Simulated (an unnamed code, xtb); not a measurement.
One start, two levels: silole (intended: SMILES C1=C[SiH2]C=C1), positions of Si3 and C4 exchanged.

```xyz
11

C     -0.8036    -0.8627     0.6468
C     -1.3068     0.1995     0.0075
Si     1.3173    -0.0814    -0.0839
C      0.1009     1.1818    -0.7813
C      0.6439    -1.0172     0.5954
H     -1.3976    -1.5915     1.1832
H     -2.3634     0.4113    -0.0211
H      0.2635     2.5237    -0.2183
H      0.0498     1.1945    -2.2442
H      2.3900    -0.1005    -0.1806
H      1.1061    -1.8575     1.0962
```
Charge 0, spin multiplicity 1.

With GFN2-xTB as run in xtb the first stationary point (minimum) lies 443.2 kcal/mol below the start; the exchanged atoms keep their new places in the ring, giving an isomer (relative to the intended structure: lost C2–Si3, Si3–H8, Si3–H9, C4–C5 …; formed C2–C4, Si3–C5, Si3–H10, C4–H8 …), SMILES C1=CC[SiH]=C1; point group Cs.

Q: What does PBE0/def2-TZVP, restricted (unnamed code) give from the same start?

A: The same connectivity: the first stationary point (minimum) lies 259.3 kcal/mol below the start; it is an isomer of silole (relative to the intended structure: lost C2–Si3, Si3–H8, Si3–H9, C4–C5 …; formed C2–C4, Si3–C5, Si3–H10, C4–H8 …), SMILES C1=CC[SiH]=C1; point group Cs.
Bond lengths (Å): C1–C2 1.350, C1–C5 1.454, C1–H6 1.086, C2–C4 1.498, C2–H7 1.083, Si3–C4 1.868, Si3–C5 1.723, Si3–H10 1.477, C4–H8 1.097, C4–H9 1.097, C5–H11 1.080; angles (°): C2–C1–C5 118.8, C2–C1–H6 121.0, C5–C1–H6 120.2, C1–C2–C4 116.4, C1–C2–H7 122.9, C4–C2–H7 120.6, C4–Si3–C5 98.3, C4–Si3–H10 128.1, C5–Si3–H10 133.5, C2–C4–Si3 101.0, C2–C4–H8 112.2, C2–C4–H9 112.3, Si3–C4–H8 112.4, Si3–C4–H9 112.9 (the first ones only). PBE0: Another start of this set ends 17.1 kcal/mol lower at this level (the intended structure, SMILES C1=C[SiH2]C=C1; C2v). Bonds are judged by distance (1.2 times the sum of covalent radii, 1.32 for bridging hydrogen, 1.5 where pieces are held stiffly; atoms across a flat four-ring of two O, N, S or halogen bridges, and doubly bridged s-block atoms, are not joined).
